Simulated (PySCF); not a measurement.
PySCF input for C4H8Si2, SMILES [SiH3]C1=CC=C[SiH2]1, PBE/def2-TZVP. Geometry: r2SCAN-D4/def2-SVP. The structure was generated by enumeration, and PubChem lists no compound with its InChIKey, so it may never have been made.

```python
import numpy as np
from pyscf import gto, scf, dft, lo
from pyscf.data import radii
from pyscf.prop.polarizability import rks as pol

mol = gto.M(
    atom='''
    Si    0.02231300   -2.32740372   -0.00000000
    C     0.13569812   -0.47276338   -0.00000000
    C     1.31244342    0.21999817    0.00000000
    C     1.25763400    1.69772167   -0.00000000
    C     0.02580647    2.26512111   -0.00000000
    Si   -1.20483876    0.85102757   -0.00000000
    H    -0.71893204   -2.81937321    1.20334679
    H    -0.71893205   -2.81937321   -1.20334679
    H     1.39492132   -2.92149601    0.00000000
    H     2.29541508   -0.27287934    0.00000000
    H     2.19200119    2.27355475    0.00000000
    H    -0.11739655    3.34879591   -0.00000000
    H    -2.08060422    0.80978582   -1.21128395
    H    -2.08060423    0.80978582    1.21128396
    ''',
    basis='def2-TZVP',
    charge=0,
    spin=0,
    symmetry=True,
    max_memory=1600,
    verbose=4,
)
mf = dft.RKS(mol, xc='pbe').density_fit(auxbasis='def2-universal-jkfit')
mf.grids.level = 3
mf.conv_tol = 1e-10
mf.max_cycle = 100
mf.kernel()
mf.analyze()

dm = mf.make_rdm1()
dma, dmb = (dm[0], dm[1]) if dm.ndim == 3 else (dm / 2, dm / 2)
S, Zs, sl = mol.intor('int1e_ovlp'), mol.atom_charges(), mol.aoslice_by_atom()[:, 2:]
def atom_sum(d, blocks=sl):
    return np.array([d[p0:p1].sum() for p0, p1 in blocks])
pop = {'Mulliken': (atom_sum(np.diag(dma @ S)), atom_sum(np.diag(dmb @ S)))}
for name, c in (('lowdin', lo.orth_ao(mol, 'lowdin', pre_orth_ao=None)), ('meta_lowdin', lo.orth_ao(mol, 'meta_lowdin'))):
    c = S @ c
    pop[name] = (atom_sum(np.diag(c.T @ dma @ c)), atom_sum(np.diag(c.T @ dmb @ c)))
orbo = mf.mo_coeff[:, mf.mo_occ > 0]
c = S @ lo.vec_lowdin(lo.iao.iao(mol, orbo), S)
ref = lo.iao.reference_mol(mol).aoslice_by_atom()[:, 2:]
pop['IAO'] = (atom_sum(np.diag(c.T @ dma @ c), ref), atom_sum(np.diag(c.T @ dmb @ c), ref))
for name, (a, b) in pop.items():
    print(name, 'charges', (Zs - a - b).round(4), 'spin', (a - b).round(4))
PS, RS = (dma + dmb) @ S, (dma - dmb) @ S
mayer = np.array([[(PS[a:b, c:d] * PS[c:d, a:b].T + RS[a:b, c:d] * RS[c:d, a:b].T).sum() for c, d in sl] for a, b in sl])
c = S @ lo.orth_ao(mol, 'lowdin', pre_orth_ao=None)
wa, wb = c.T @ dma @ c, c.T @ dmb @ c
wiberg = np.array([[2 * (wa[a:b, e:f]**2 + wb[a:b, e:f]**2).sum() for e, f in sl] for a, b in sl])
for i in range(mol.natm):
    for j in range(i):
        if max(mayer[i, j], wiberg[i, j]) > 0.1:
            print(f'bond order {mol.atom_symbol(j)}{j + 1}-{mol.atom_symbol(i)}{i + 1}: Mayer {mayer[i, j]:.3f}, Wiberg (Lowdin) {wiberg[i, j]:.3f}')
# multipoles about the centre of nuclear charge
Zn = np.array([gto.charge(mol.atom_pure_symbol(i)) for i in range(mol.natm)])
O = Zn @ mol.atom_coords() / Zn.sum()
R = mol.atom_coords() - O
with mol.with_common_orig(O):
    r, rr = mol.intor('int1e_r'), mol.intor('int1e_rr').reshape(3, 3, mol.nao, mol.nao)
dip = (Zs @ R - np.einsum('xij,ij->x', r, dma + dmb)) * 2.541746473
q2 = np.einsum('a,ax,ay->xy', Zs, R, R) - np.einsum('xyij,ij->xy', rr, dma + dmb)
quad = (1.5 * q2 - 0.5 * np.trace(q2) * np.eye(3)) * 1.3450342
print('dipole / D', dip.round(4), 'traceless quadrupole (Buckingham) / D A', quad.round(4))
# charges fitted to the electrostatic potential on shells of 1.4 to 2.0 van der Waals radii
rv = radii.VDW[Zn]
leb = dft.LebedevGrid.MakeAngularGrid(50)[:, :3]
pts = np.vstack([p for s in (1.4, 1.6, 1.8, 2.0) for i in range(mol.natm) for p in [mol.atom_coord(i) + s * rv[i] * leb]
                 for p in [p[(np.linalg.norm(p[:, None] - mol.atom_coords(), axis=2) >= s * rv - 1e-6).all(1)]]])
A = 1 / np.linalg.norm(pts[:, None] - mol.atom_coords(), axis=2)
V = A @ Zs - np.hstack([np.einsum('gij,ij->g', mol.intor('int1e_grids', grids=p), dma + dmb) for p in np.array_split(pts, 40)])
n = mol.natm
esp = np.linalg.solve(np.block([[A.T @ A, np.ones((n, 1))], [np.ones((1, n)), np.zeros((1, 1))]]), np.r_[A.T @ V, mol.charge])[:n]
print('ESP charges', esp.round(4))
p = pol.Polarizability(mf)
p.max_cycle_cphf = 60
try:
    alpha = p.polarizability()
except RuntimeError as err:
    print('polarisability failed:', err)
```

Log of the run:

```
[...]
MO #234 (A' #156), energy= 4.98672586804944 occ= 0
MO #235 (A" #79), energy= 6.02930267548001 occ= 0
MO #236 (A" #80), energy= 6.04247146180218 occ= 0
MO #237 (A' #157), energy= 6.14100055676576 occ= 0
MO #238 (A' #158), energy= 6.39805735434583 occ= 0
MO #239 (A' #159), energy= 6.46154933986069 occ= 0
MO #240 (A' #160), energy= 6.5010196548224 occ= 0
MO #241 (A' #161), energy= 11.0383575699536 occ= 0
MO #242 (A' #162), energy= 11.4051985191852 occ= 0
MO #243 (A' #163), energy= 21.7444901551838 occ= 0
MO #244 (A' #164), energy= 21.9580440894537 occ= 0
MO #245 (A' #165), energy= 22.3201094818753 occ= 0
MO #246 (A' #166), energy= 22.4085316900062 occ= 0
 ** Mulliken pop on meta-lowdin orthogonal AOs  **
 ** Mulliken pop  **
pop of  0 Si 1s           1.99998
pop of  0 Si 2s           1.99955
pop of  0 Si 3s           1.08320
pop of  0 Si 4s           0.00343
pop of  0 Si 5s           0.00027
pop of  0 Si 2px          1.99978
pop of  0 Si 2py          1.99978
pop of  0 Si 2pz          1.99978
pop of  0 Si 3px          0.85181
pop of  0 Si 3py          0.71754
pop of  0 Si 3pz          0.86078
pop of  0 Si 4px          0.00735
pop of  0 Si 4py          0.00711
pop of  0 Si 4pz          0.00813
pop of  0 Si 5px          0.00057
pop of  0 Si 5py          0.00128
pop of  0 Si 5pz          0.00042
pop of  0 Si 6px          0.00007
pop of  0 Si 6py          0.00013
pop of  0 Si 6pz          0.00007
pop of  0 Si 3dxy         0.00362
pop of  0 Si 3dyz         0.00677
pop of  0 Si 3dz^2        0.00485
pop of  0 Si 3dxz         0.00542
pop of  0 Si 3dx2-y2      0.00520
pop of  0 Si 4dxy         0.00208
pop of  0 Si 4dyz         0.00094
pop of  0 Si 4dz^2        0.00107
pop of  0 Si 4dxz         0.00126
pop of  0 Si 4dx2-y2      0.00113
pop of  0 Si 4f-3         0.00065
pop of  0 Si 4f-2         0.00026
pop of  0 Si 4f-1         0.00036
pop of  0 Si 4f+0         0.00004
pop of  0 Si 4f+1         0.00079
pop of  0 Si 4f+2         0.00008
pop of  0 Si 4f+3         0.00009
pop of  1 C 1s            1.99986
pop of  1 C 2s            1.10304
pop of  1 C 3s            0.00169
pop of  1 C 4s            0.00165
pop of  1 C 5s            0.00016
pop of  1 C 2px           1.12908
pop of  1 C 2py           1.17889
pop of  1 C 2pz           1.00867
pop of  1 C 3px           0.00217
pop of  1 C 3py           0.00107
pop of  1 C 3pz           0.00450
pop of  1 C 4px           0.00100
pop of  1 C 4py           0.00145
pop of  1 C 4pz           0.00031
pop of  1 C 3dxy          0.00056
pop of  1 C 3dyz          0.00039
pop of  1 C 3dz^2         0.00255
pop of  1 C 3dxz          0.00025
pop of  1 C 3dx2-y2       0.00066
pop of  1 C 4dxy          0.00041
pop of  1 C 4dyz          0.00023
pop of  1 C 4dz^2         0.00031
pop of  1 C 4dxz          0.00018
pop of  1 C 4dx2-y2       0.00036
pop of  1 C 4f-3          0.00081
pop of  1 C 4f-2          0.00004
pop of  1 C 4f-1          0.00068
pop of  1 C 4f+0          0.00041
pop of  1 C 4f+1          0.00040
pop of  1 C 4f+2          0.00009
pop of  1 C 4f+3          0.00020
pop of  2 C 1s            1.99986
pop of  2 C 2s            1.00936
pop of  2 C 3s            0.00307
pop of  2 C 4s            0.00033
pop of  2 C 5s            0.00005
pop of  2 C 2px           1.08434
pop of  2 C 2py           1.02120
pop of  2 C 2pz           0.94718
pop of  2 C 3px           0.00323
pop of  2 C 3py           0.00328
pop of  2 C 3pz           0.00216
pop of  2 C 4px           0.00083
pop of  2 C 4py           0.00081
pop of  2 C 4pz           0.00044
pop of  2 C 3dxy          0.00078
pop of  2 C 3dyz          0.00089
pop of  2 C 3dz^2         0.00193
pop of  2 C 3dxz          0.00045
pop of  2 C 3dx2-y2       0.00122
pop of  2 C 4dxy          0.00053
pop of  2 C 4dyz          0.00002
pop of  2 C 4dz^2         0.00016
pop of  2 C 4dxz          0.00010
pop of  2 C 4dx2-y2       0.00034
pop of  2 C 4f-3          0.00074
pop of  2 C 4f-2          0.00000
pop of  2 C 4f-1          0.00037
pop of  2 C 4f+0          0.00026
pop of  2 C 4f+1          0.00055
pop of  2 C 4f+2          0.00002
pop of  2 C 4f+3          0.00008
pop of  3 C 1s            1.99986
pop of  3 C 2s            1.00638
pop of  3 C 3s            0.00335
pop of  3 C 4s            0.00031
pop of  3 C 5s            0.00005
pop of  3 C 2px           1.08290
pop of  3 C 2py           1.02442
pop of  3 C 2pz           0.96692
pop of  3 C 3px           0.00351
pop of  3 C 3py           0.00416
pop of  3 C 3pz           0.00168
pop of  3 C 4px           0.00085
pop of  3 C 4py           0.00054
pop of  3 C 4pz           0.00032
pop of  3 C 3dxy          0.00071
pop of  3 C 3dyz          0.00077
pop of  3 C 3dz^2         0.00195
pop of  3 C 3dxz          0.00052
pop of  3 C 3dx2-y2       0.00142
pop of  3 C 4dxy          0.00061
pop of  3 C 4dyz          0.00001
pop of  3 C 4dz^2         0.00016
pop of  3 C 4dxz          0.00008
pop of  3 C 4dx2-y2       0.00023
pop of  3 C 4f-3          0.00085
pop of  3 C 4f-2          0.00000
pop of  3 C 4f-1          0.00037
pop of  3 C 4f+0          0.00027
pop of  3 C 4f+1          0.00056
pop of  3 C 4f+2          0.00002
pop of  3 C 4f+3          0.00008
pop of  4 C 1s            1.99985
pop of  4 C 2s            1.07253
pop of  4 C 3s            0.00254
pop of  4 C 4s            0.00129
pop of  4 C 5s            0.00012
pop of  4 C 2px           1.11969
pop of  4 C 2py           1.13933
pop of  4 C 2pz           0.98943
pop of  4 C 3px           0.00328
pop of  4 C 3py           0.00243
pop of  4 C 3pz           0.00482
pop of  4 C 4px           0.00090
pop of  4 C 4py           0.00056
pop of  4 C 4pz           0.00037
pop of  4 C 3dxy          0.00140
pop of  4 C 3dyz          0.00068
pop of  4 C 3dz^2         0.00226
pop of  4 C 3dxz          0.00019
pop of  4 C 3dx2-y2       0.00060
pop of  4 C 4dxy          0.00025
pop of  4 C 4dyz          0.00014
pop of  4 C 4dz^2         0.00023
pop of  4 C 4dxz          0.00019
pop of  4 C 4dx2-y2       0.00048
pop of  4 C 4f-3          0.00070
pop of  4 C 4f-2          0.00003
pop of  4 C 4f-1          0.00065
pop of  4 C 4f+0          0.00028
pop of  4 C 4f+1          0.00035
pop of  4 C 4f+2          0.00006
pop of  4 C 4f+3          0.00027
pop of  5 Si 1s           1.99998
pop of  5 Si 2s           1.99955
pop of  5 Si 3s           1.06326
pop of  5 Si 4s           0.00344
pop of  5 Si 5s           0.00030
pop of  5 Si 2px          1.99978
pop of  5 Si 2py          1.99978
pop of  5 Si 2pz          1.99978
pop of  5 Si 3px          0.76005
pop of  5 Si 3py          0.68444
pop of  5 Si 3pz          0.86273
pop of  5 Si 4px          0.00778
pop of  5 Si 4py          0.00542
pop of  5 Si 4pz          0.00733
pop of  5 Si 5px          0.00079
pop of  5 Si 5py          0.00125
pop of  5 Si 5pz          0.00042
pop of  5 Si 6px          0.00011
pop of  5 Si 6py          0.00012
pop of  5 Si 6pz          0.00007
pop of  5 Si 3dxy         0.00552
pop of  5 Si 3dyz         0.00791
pop of  5 Si 3dz^2        0.00489
pop of  5 Si 3dxz         0.00818
pop of  5 Si 3dx2-y2      0.00199
pop of  5 Si 4dxy         0.00163
pop of  5 Si 4dyz         0.00013
pop of  5 Si 4dz^2        0.00093
pop of  5 Si 4dxz         0.00276
pop of  5 Si 4dx2-y2      0.00190
pop of  5 Si 4f-3         0.00007
pop of  5 Si 4f-2         0.00003
pop of  5 Si 4f-1         0.00003
pop of  5 Si 4f+0         0.00014
pop of  5 Si 4f+1         0.00122
pop of  5 Si 4f+2         0.00053
pop of  5 Si 4f+3         0.00046
pop of  6 H 1s            1.07494
pop of  6 H 2s            0.00296
pop of  6 H 3s            0.00076
pop of  6 H 2px           0.00083
pop of  6 H 2py           0.00035
pop of  6 H 2pz           0.00217
pop of  7 H 1s            1.07494
pop of  7 H 2s            0.00296
pop of  7 H 3s            0.00076
pop of  7 H 2px           0.00083
pop of  7 H 2py           0.00035
pop of  7 H 2pz           0.00217
pop of  8 H 1s            1.07561
pop of  8 H 2s            0.00279
pop of  8 H 3s            0.00053
pop of  8 H 2px           0.00260
pop of  8 H 2py           0.00051
pop of  8 H 2pz           0.00001
pop of  9 H 1s            0.87454
pop of  9 H 2s            0.00455
pop of  9 H 3s            0.00280
pop of  9 H 2px           0.00054
pop of  9 H 2py           0.00028
pop of  9 H 2pz           0.00018
pop of  10 H 1s           0.86956
pop of  10 H 2s           0.00484
pop of  10 H 3s           0.00275
pop of  10 H 2px          0.00048
pop of  10 H 2py          0.00032
pop of  10 H 2pz          0.00017
pop of  11 H 1s           0.85724
pop of  11 H 2s           0.00450
pop of  11 H 3s           0.00272
pop of  11 H 2px          0.00008
pop of  11 H 2py          0.00067
pop of  11 H 2pz          0.00022
pop of  12 H 1s           1.06325
pop of  12 H 2s           0.00317
pop of  12 H 3s           0.00059
pop of  12 H 2px          0.00100
pop of  12 H 2py          0.00017
pop of  12 H 2pz          0.00219
pop of  13 H 1s           1.06325
pop of  13 H 2s           0.00317
pop of  13 H 3s           0.00059
pop of  13 H 2px          0.00100
pop of  13 H 2py          0.00017
pop of  13 H 2pz          0.00219
 [note: PySCF takes these on meta-Lowdin orbitals]
 ** Mulliken atomic charges  **
charge of    0Si =      0.42435
charge of    1C =     -0.44205
charge of    2C =     -0.08458
charge of    3C =     -0.10385
charge of    4C =     -0.34590
charge of    5Si =      0.56528
charge of    6H =     -0.08201
charge of    7H =     -0.08201
charge of    8H =     -0.08206
charge of    9H =      0.11710
charge of   10H =      0.12189
charge of   11H =      0.13458
charge of   12H =     -0.07037
charge of   13H =     -0.07037
Dipole moment(X, Y, Z, Debye):  0.68070,  1.10579,  0.00000
Mulliken charges [ 0.1004 -0.0683 -0.1117 -0.1061 -0.205   0.182  -0.0268 -0.0268 -0.0335
  0.1055  0.1074  0.1215 -0.0193 -0.0193] spin [0. 0. 0. 0. 0. 0. 0. 0. 0. 0. 0. 0. 0. 0.]
lowdin charges [ 0.2428 -0.3371 -0.1418 -0.1593 -0.2347  0.327  -0.0286 -0.0286 -0.0274
  0.1417  0.1397  0.1343 -0.014  -0.014 ] spin [0. 0. 0. 0. 0. 0. 0. 0. 0. 0. 0. 0. 0. 0.]
meta_lowdin charges [ 0.4243 -0.442  -0.0846 -0.1038 -0.3459  0.5653 -0.082  -0.082  -0.0821
  0.1171  0.1219  0.1346 -0.0704 -0.0704] spin [0. 0. 0. 0. 0. 0. 0. 0. 0. 0. 0. 0. 0. 0.]
IAO charges [ 0.5647 -0.5447 -0.1169 -0.1372 -0.4226  0.7204 -0.1104 -0.1104 -0.1094
  0.1461  0.1514  0.1639 -0.0975 -0.0975] spin [0. 0. 0. 0. 0. 0. 0. 0. 0. 0. 0. 0. 0. 0.]
bond order Si1-C2: Mayer 1.019, Wiberg (Lowdin) 1.177
bond order Si1-C3: Mayer 0.090, Wiberg (Lowdin) 0.255
bond order C2-C3: Mayer 1.687, Wiberg (Lowdin) 1.853
bond order C2-C4: Mayer 0.008, Wiberg (Lowdin) 0.227
bond order C3-C4: Mayer 1.044, Wiberg (Lowdin) 1.263
bond order C2-C5: Mayer 0.095, Wiberg (Lowdin) 0.175
bond order C3-C5: Mayer -0.009, Wiberg (Lowdin) 0.241
bond order C4-C5: Mayer 1.846, Wiberg (Lowdin) 1.963
bond order Si1-Si6: Mayer 0.039, Wiberg (Lowdin) 0.135
bond order C2-Si6: Mayer 1.009, Wiberg (Lowdin) 1.038
bond order C3-Si6: Mayer 0.060, Wiberg (Lowdin) 0.303
bond order C4-Si6: Mayer 0.100, Wiberg (Lowdin) 0.311
bond order C5-Si6: Mayer 0.992, Wiberg (Lowdin) 1.094
bond order Si1-H7: Mayer 0.933, Wiberg (Lowdin) 0.943
bond order Si1-H8: Mayer 0.933, Wiberg (Lowdin) 0.943
bond order Si1-H9: Mayer 0.945, Wiberg (Lowdin) 0.939
bond order C3-H10: Mayer 0.935, Wiberg (Lowdin) 0.828
bond order C4-H11: Mayer 0.936, Wiberg (Lowdin) 0.835
bond order C5-H11: Mayer 0.005, Wiberg (Lowdin) 0.101
bond order C4-H12: Mayer 0.005, Wiberg (Lowdin) 0.110
bond order C5-H12: Mayer 0.932, Wiberg (Lowdin) 0.861
bond order Si6-H13: Mayer 0.913, Wiberg (Lowdin) 0.904
bond order Si6-H14: Mayer 0.913, Wiberg (Lowdin) 0.904
dipole / D [0.6807 1.1058 0.    ] traceless quadrupole (Buckingham) / D A [[ 3.2247  0.9568 -0.    ]
 [ 0.9568  1.009   0.    ]
 [-0.      0.     -4.2337]]
ESP charges [ 0.0844 -0.1053 -0.0445 -0.1363 -0.2966  0.284  -0.0317 -0.0317 -0.0391
  0.1099  0.1387  0.1672 -0.0496 -0.0496]
Isotropic polarizability 101.854854079
Polarizability anisotropy 48.4390578409
```

The run converged.
